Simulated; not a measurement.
B2H3OPS, SMILES `B1OBSP1`. Charge 0, multiplicity 1.

```xyz
8

B     0.411    0.689    0.820
O     1.149   -0.292    0.234
B     0.632   -0.960   -0.857
S    -1.009   -0.512   -1.434
P    -1.227    1.137   -0.093
H     0.800    1.224    1.814
H     1.267   -1.807   -1.401
H    -2.021    0.522    0.916
```

(1) What are the harmonic wavenumbers in cm⁻¹ at PBE0-D4/def2-TZVP (finite differences of forces, unscaled)? (An estimate is asked.)

(2) Is this a minimum?

(3) Give the ideal-gas thermochemistry at 298.15 K and 1 bar (rigid rotor, harmonic oscillator; point group C1, symmetry number 1).

(4) And at 400, 500, 600, 800 and 1000 K?

Results:

(1) The calculation gave: 198, 323, 391, 480, 511, 548, 668, 767, 784, 836, 862, 986, 1063, 1243, 1290, 2379, 2650, 2680.

(2) Yes, all 18 modes are real.

(3) Zero-point energy 111.6 kJ/mol; H(298) − E = 127.9 kJ/mol; entropy 309.9 J/(mol·K), of which translation 166.7, rotation 110.9, vibration 32.3; G(298) − E = 35.5 kJ/mol.

(4) 
```csv
T (K),H − E (kJ/mol),S (J/mol/K),G − E (kJ/mol)
400,137.9,338.6,2.5
500,149.3,364.0,-32.7
600,161.9,386.9,-70.2
800,189.6,426.6,-151.7
1000,219.6,460.1,-240.5
```

Wall times of runs on this molecule (8 atoms): PBE0-D4/def2-TZVP relaxation, 46 s; PBE0-D4/def2-TZVP vibrational analysis, 3 min. They ran on 2 threads of Arm Neoverse V1. The hosts were shared, and the program was a development build.
